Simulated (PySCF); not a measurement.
C3H5, charge +1, singlet, geometry from GFN2-xTB (a state made from the parent by changing its charge); PySCF with BLYP/6-31G**.

The PySCF input:
```python
from pyscf import gto, scf, dft

mol = gto.M(
    atom='''
C     1.336129   -0.092152    0.221863
C     0.099879   -0.009143    0.014878
C    -1.262775    0.073359   -0.214532
H     1.854680   -1.016558    0.466143
H     2.036229    0.737933    0.185093
H    -1.530361    1.143100   -0.232906
H    -1.560382   -0.358419   -1.174212
H    -1.839570   -0.338437    0.622630
''',
    basis='6-31g**',
    charge=1,
    spin=0,
    verbose=4,
)

mf = dft.RKS(mol)
mf.xc = 'blyp'
mf.diis_space = 2
mf.kernel()
```

It wrote (shortened):

```
PySCF version 2.14.0

[INPUT] verbose = 4
[INPUT] num. atoms = 8
[INPUT] num. electrons = 22
[INPUT] charge = 1
[INPUT] spin (= nelec alpha-beta = 2S) = 0
[INPUT] symmetry False subgroup None
[INPUT] Mole.unit = angstrom
[INPUT] Symbol           X                Y                Z      unit          X                Y                Z       unit  Magmom
[...]
nuclear repulsion = 65.2351545997981
number of shells = 33
number of NR pGTOs = 116
number of NR cGTOs = 67
basis = 6-31g**
ecp = {}

******** <class 'pyscf.dft.rks.RKS'> ********
method = RKS
initial guess = minao
damping factor = 0
level_shift factor = 0
DIIS = <class 'pyscf.scf.diis.CDIIS'>
diis_start_cycle = 1
diis_space = 2
diis_damp = 0
SCF conv_tol = 1e-09
SCF conv_tol_grad = None
SCF max_cycles = 50
direct_scf = True
direct_scf_tol = 1e-13
XC library pyscf.dft.libxc version 7.1.2
    S. Lehtola, C. Steigemann, M. J. T. Oliveira, and M. A. L. Marques,  SoftwareX 7, 1–5 (2018)
XC functionals = blyp
    A. D. Becke,  Phys. Rev. A 38, 3098 (1988)
    C. Lee, W. Yang, and R. G. Parr,  Phys. Rev. B 37, 785 (1988)
    B. Miehlich, A. Savin, H. Stoll, and H. Preuss,  Chem. Phys. Lett. 157, 200 (1989)
radial grids:
    Treutler-Ahlrichs [JCP 102, 346 (1995); DOI:10.1063/1.469408] (M4) radial grids

becke partition: Becke, JCP 88, 2547 (1988); DOI:10.1063/1.454033
pruning grids: <function nwchem_prune>
grids dens level: 3
symmetrized grids: False
atomic radii adjust function: <function treutler_atomic_radii_adjust>
small_rho_cutoff = 0
Set gradient conv threshold to 3.16228e-05
Initial guess from minao.
tot grids = 91400
init E= -117.353204349303
[...]
cycle= 1 E= -116.855250999977  delta_E= 0.498  |g|= 0.414  |ddm|= 2.78
[...]
cycle= 2 E= -116.713294715127  delta_E= 0.142  |g|= 0.837  |ddm|=    1
[...]
cycle= 3 E= -116.886946830695  delta_E= -0.174  |g|= 0.188  |ddm|= 0.719
[...]
cycle= 4 E= -116.884831690834  delta_E= 0.00212  |g|= 0.212  |ddm|= 0.342
[...]
cycle= 5 E= -116.895676573295  delta_E= -0.0108  |g|= 0.0889  |ddm|= 0.181
[...]
cycle= 6 E= -116.884282418087  delta_E= 0.0114  |g|= 0.218  |ddm|= 0.243
[...]
cycle= 7 E= -116.897099149569  delta_E= -0.0128  |g|= 0.0484  |ddm|= 0.203
[...]
cycle= 8 E= -116.896536450121  delta_E= 0.000563  |g|= 0.0665  |ddm|= 0.0923
[...]
cycle= 9 E= -116.897328188631  delta_E= -0.000792  |g|= 0.0393  |ddm|= 0.0661
[...]
cycle= 10 E= -116.895646582798  delta_E= 0.00168  |g|= 0.0858  |ddm|= 0.0995
[...]
[...]
[...]
cycle= 23 E= -116.897754732741  delta_E= -1.22e-05  |g|= 0.00362  |ddm|= 0.00775
[...]
cycle= 24 E= -116.897750465448  delta_E= 4.27e-06  |g|= 0.00521  |ddm|= 0.00741
[...]
cycle= 25 E= -116.897757053647  delta_E= -6.59e-06  |g|= 0.00234  |ddm|= 0.00508
[...]
cycle= 26 E= -116.897748715427  delta_E= 8.34e-06  |g|= 0.00594  |ddm|= 0.00646
[...]
cycle= 27 E= -116.897757889818  delta_E= -9.17e-06  |g|= 0.00149  |ddm|= 0.00533
[...]
cycle= 28 E= -116.897757215416  delta_E= 6.74e-07  |g|= 0.00216  |ddm|= 0.00316
[...]
cycle= 29 E= -116.89775803298  delta_E= -8.18e-07  |g|= 0.00136  |ddm|= 0.00232
[...]
cycle= 30 E= -116.897756425995  delta_E= 1.61e-06  |g|= 0.0027  |ddm|= 0.00326
[...]
cycle= 31 E= -116.897758402206  delta_E= -1.98e-06  |g|= 0.000734  |ddm|= 0.00244
[...]
cycle= 32 E= -116.897757947664  delta_E= 4.55e-07  |g|= 0.00149  |ddm|= 0.00179
[...]
cycle= 33 E= -116.897758430877  delta_E= -4.83e-07  |g|= 0.000646  |ddm|= 0.00148
[...]
cycle= 34 E= -116.897758309374  delta_E= 1.22e-07  |g|= 0.000905  |ddm|= 0.00131
[...]
cycle= 35 E= -116.89775850038  delta_E= -1.91e-07  |g|= 0.00044  |ddm|= 0.000897
[...]
cycle= 36 E= -116.897758203937  delta_E= 2.96e-07  |g|= 0.00112  |ddm|= 0.00121
[...]
cycle= 37 E= -116.897758532037  delta_E= -3.28e-07  |g|= 0.000268  |ddm|= 0.000995
[...]
cycle= 38 E= -116.897758507738  delta_E= 2.43e-08  |g|= 0.000401  |ddm|= 0.000577
[...]
cycle= 39 E= -116.897758535504  delta_E= -2.78e-08  |g|= 0.000251  |ddm|= 0.000431
[...]
cycle= 40 E= -116.89775848896  delta_E= 4.65e-08  |g|= 0.000469  |ddm|= 0.000581
[...]
cycle= 41 E= -116.8977585481  delta_E= -5.91e-08  |g|= 0.000137  |ddm|= 0.000428
[...]
cycle= 42 E= -116.897758529856  delta_E= 1.82e-08  |g|= 0.000293  |ddm|= 0.000343
[...]
cycle= 43 E= -116.897758549396  delta_E= -1.95e-08  |g|= 0.000115  |ddm|= 0.000285
[...]
cycle= 44 E= -116.89775854584  delta_E= 3.56e-09  |g|= 0.000159  |ddm|= 0.000234
[...]
cycle= 45 E= -116.897758551447  delta_E= -5.61e-09  |g|= 8.27e-05  |ddm|= 0.00016
[...]
cycle= 46 E= -116.897758541218  delta_E= 1.02e-08  |g|= 0.000207  |ddm|= 0.000227
[...]
cycle= 47 E= -116.897758552632  delta_E= -1.14e-08  |g|= 4.84e-05  |ddm|= 0.000184
[...]
cycle= 48 E= -116.897758551731  delta_E= 9.02e-10  |g|= 7.52e-05  |ddm|= 0.000106
[...]
cycle= 49 E= -116.897758552716  delta_E= -9.85e-10  |g|= 4.61e-05  |ddm|= 8.07e-05
[...]
cycle= 50 E= -116.897758551391  delta_E= 1.32e-09  |g|= 8.1e-05  |ddm|= 0.000103
SCF not converged.
SCF energy = -116.897758551391
```

Convergence was not reached.
